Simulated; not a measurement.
A nudged elastic band was laid between two geometries of BrH + F2H4Si2 (10 atoms, charge 0, multiplicity 1).

Level of theory: RKS revPBE-D4/def2-SVP.

```json
{
 "movable images": "9",
 "climbing image": "yes",
 "spring": "5.0 eV/Å²",
 "optimiser": "quadratic models (default)",
 "start path": "through a guess of the saddle point",
 "force threshold": "0.05 eV/Å",
 "iteration limit": "60",
 "end points": "relaxed"
}
```

Initial state:

```xyz
10
Properties=species:S:1:pos:R:3
Si 0.127 0.063 -0.225
F 0.015 -0.229 1.401
Si 2.407 -0.012 -0.806
H 2.947 -1.386 -0.517
H 2.555 0.291 -2.272
H 3.149 1.013 0.007
F -0.437 1.581 -0.467
H -0.792 -0.900 -0.913
Br -3.361 -0.116 1.939
H -1.927 -0.188 2.065
```

Final state:

```xyz
10
Properties=species:S:1:pos:R:3
Si -0.519 0.185 -0.637
F 0.290 -1.359 1.692
Si 1.825 0.172 -0.359
H 2.334 -1.239 -0.429
H 2.424 0.977 -1.484
H 2.181 0.815 0.948
F -0.932 1.122 -1.924
H -1.232 -1.122 -0.802
Br -1.455 1.205 1.186
H -0.233 -0.638 2.019
```

(1) Which bonds break or form, and what moves?

(2) Give the energies along the band, and the barrier.

(3) What is the geometry of the highest image?

(4) What are the harmonic wavenumbers there?

The band took 21 iterations and about 14 core-minutes.

## Answers

(1) Bonds broken: Si1–F2, Br9–H10. Bonds formed: Si1–Br9, F2–H10. BrH + F2H4Si2 becomes BrFH4Si2 + FH.

(2) It converged. The highest image is number 5 of 0 to 10, 1.25 eV above the first end and 0.99 eV above the last; the last end lies 0.26 eV above the first. A vibrational analysis at the climbing image gives one clearly imaginary mode, 427i cm⁻¹: a first-order saddle point. The orbitals stay closed-shell, which can raise the energy where a bond breaks towards radicals; this wasn't checked here.

```tsv
image	path coordinate (Å)	energy (eV)	Si1–F2 (Å)	Br9–H10 (Å)	Si1–Br9 (Å)
0	0.00	0.00	1.66	1.44	4.11
1	0.66	0.00	1.66	1.44	4.21
2	1.33	0.01	1.66	1.44	4.14
3	1.99	0.15	1.67	1.44	3.70
4	2.66	0.64	1.72	1.47	3.20
5	3.33	1.25	1.91	1.65	2.68
6	3.85	0.87	2.25	1.94	2.43
7	4.38	0.49	2.62	2.13	2.32
8	4.90	0.32	2.88	2.27	2.29
9	5.43	0.27	2.93	2.33	2.29
10	5.96	0.26	2.91	2.36	2.29
```

(3) 
```xyz
10
Properties=species:S:1:pos:R:3
Si -0.276 -0.058 -0.270
F 0.080 -0.898 1.409
Si 2.052 0.106 -0.576
H 2.739 -1.175 -0.194
H 2.356 0.452 -2.007
H 2.542 1.216 0.314
F -0.714 1.333 -1.059
H -1.087 -1.170 -0.845
Br -2.107 0.691 1.543
H -0.901 -0.381 1.896
```

(4) 427i, 35, 101, 142, 180, 213, 307, 398, 439, 497, 521, 674, 702, 759, 823, 843, 897, 908, 1030, 1297, 2159, 2175, 2181, 2220 cm⁻¹.

The run took 3.8 min on 4 threads of Arm Neoverse V2, with other jobs on the host, peak memory 0.18 GiB.
